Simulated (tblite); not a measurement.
C5H11GaO2.
Numbering: `[CH3:1]/[CH:2]=[CH:3]\[Ga:4]([O:5][CH3:6])[O:7][CH3:8]` (hydrogens: H9, H10, H11 on C1; H12 on C2; H13 on C3; H14, H15, H16 on C6; H17, H18, H19 on C8)

Cartesian coordinates in Å at the GFN2-xTB level; atoms count from 1:
```
atom  x, y, z in Å
C1     2.7023    0.3873   -0.5586
C2     2.4515   -0.9540    0.0391
C3     1.2683   -1.4189    0.4021
Ga4   -0.4784   -0.4197    0.2670
O5    -1.0028    1.2437   -0.0065
C6    -0.6334    2.5788   -0.2649
O7    -1.7519   -1.5783    0.5878
C8    -3.1506   -1.6814    0.7321
H9     3.3424    0.9793    0.0957
H10    3.2150    0.2834   -1.5145
H11    1.7587    0.9119   -0.7107
H12    3.3347   -1.5755    0.1694
H13    1.1477   -2.4083    0.8225
H14    0.1041    2.9383    0.4581
H15   -1.5319    3.1977   -0.1849
H16   -0.2220    2.6871   -1.2726
H17   -3.5369   -2.3841   -0.0127
H18   -3.6487   -0.7172    0.5993
H19   -3.3778   -2.0607    1.7331
```

Method: GFN2-xTB as coded in tblite; computed harmonic values from a numerical Hessian at the method's own geometry, unscaled. Errors from tens to a few hundred cm⁻¹ against measured bands are possible. One conformer, not necessarily the lowest. The optimisation stopped once no atom felt more than 0.01 eV/Å.

Lowest wavenumbers of the output (negative numbers stand for imaginary wavenumbers):
```
mode    cm-1
  1     -22.3
  2      33.2
  3      60.4
  4      70.9
  5      79.0
  6      90.9
  7     132.8
  8     145.6
  9     155.3
 10     161.6
```

Task: Is this structure a minimum?

Result: Not by this Hessian. 1 mode is imaginary beyond 20i (22i cm⁻¹), so at this level the point lies at or near a first-order saddle. The curvature is small, so loose convergence or finite differences may be the whole cause.

Task: Which atoms move in the imaginary mode?

Result: 22i: H15 (methyl hydrogen) 28 %, H14 (methyl hydrogen) 26 %, H16 (methyl hydrogen) 21 %. These are shares of the mass-weighted motion.

Task: What is the remedy?

Result: Step along that mode in both directions, optimise again with tighter thresholds and repeat the frequencies. The zero-point energy of this point (92.2 kcal/mol) counts the 50 real modes alone, and thermal corrections from it aren't those of a minimum.

On one thread, Arm Neoverse N1 (aarch64), no GPU, shared host with 64 logical CPUs at a one-minute load of 59, this took 1.2 s. The figure is for the frequency step alone.
